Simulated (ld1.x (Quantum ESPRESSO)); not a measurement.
**Building the TM potential for Es (Z = 99) (PBE, scalar-relativistic).**

Es (Z = 99), norm-conserving Troullier–Martins (Kleinman–Bylander form), made with ld1.x (Quantum ESPRESSO) 7.5 (PBE, scalar-relativistic). Core [Rn] 5f10, reference 6d1 7s2 7p0. Waves: 7s (bound): rc 2.90 bohr; 6d (bound): rc 2.15 bohr; 7p (bound, empty): rc 4.05 bohr. Local part: the p channel. Core correction: Bessel-smoothed model core inside 2.15 bohr.

All-electron outer shells of the reference configuration (PBE, scalar-relativistic, ld1.x):

| shell | level (eV) | outermost node (bohr) | outermost maximum (bohr) |
| --- | --- | --- | --- |
| 6p | -27.66 | 0.77 | 1.41 |
| 5f | -9.04 | 0.38 | 0.84 |
| 7s | -4.78 | 1.51 | 3.10 |
| 6d | -1.71 | 0.92 | 2.18 |
| 7p | -1.10 | 1.97 | 4.68 |

Calculated quality:

* Cutoffs needed: 10 Ry and 21 Ry (the cutoffs (Ry, on a coarse ladder) from which the occupation-weighted sum of valence levels, in a spherical-Bessel basis at the reference potential, stays within 10 and 1 mRy of its value at 400 Ry)
* Ghost test: no extra level below or beside the all-electron valence levels (s, d, p, f tested) (spherical-Bessel basis up to 400 Ry, 20 bohr box)
* Largest excitation error: -138 meV (all-electron minus pseudo) for 6d1 7s0 7p0, out of 7 test configurations

Generation and tests took about 5.3 s on one core of a shared server CPU.
